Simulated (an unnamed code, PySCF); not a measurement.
PySCF was given this input:
```python
from pyscf import gto, scf, mp

mol = gto.M(
    atom='''
F     1.713254   -0.674108    0.100894
S     0.194496    0.331542    0.051710
F    -1.416011    1.180793   -0.021867
F    -0.643013   -1.096092   -0.170957
''',
    basis='cc-pvdz',
    charge=-1,
    spin=0,
    verbose=4,
)

mf = scf.RHF(mol)
mf.kernel()

pt = mp.MP2(mf, frozen=8)
pt.kernel()
print('E(MP2) = %.10f' % pt.e_tot)
```

Q: Give the equivalent unnamed-code input.

A: Several could match; the one computed here: 
Unnamed-code input:
```yaml
crystal:
  periodic: [false, false, false]
  atoms:
    - {symbol: F, position_ang: [1.71325357, -0.67410845, 0.10089376]}
    - {symbol: S, position_ang: [0.19449596, 0.33154171, 0.05171025]}
    - {symbol: F, position_ang: [-1.41601136, 1.18079348, -0.02186657]}
    - {symbol: F, position_ang: [-0.64301281, -1.09609250, -0.17095651]}
basis:
  gaussian:
    orbitals: cc-pVDZ
total_charge: -1
magnetization: {spin_polarized: false}
correlation: {method: mp2, electrons: outside_noble_gas}
accuracy: high
```

Both were run: PySCF gave -696.509058 Eh and the unnamed code -696.509058 Eh, 0.000 mEh apart.
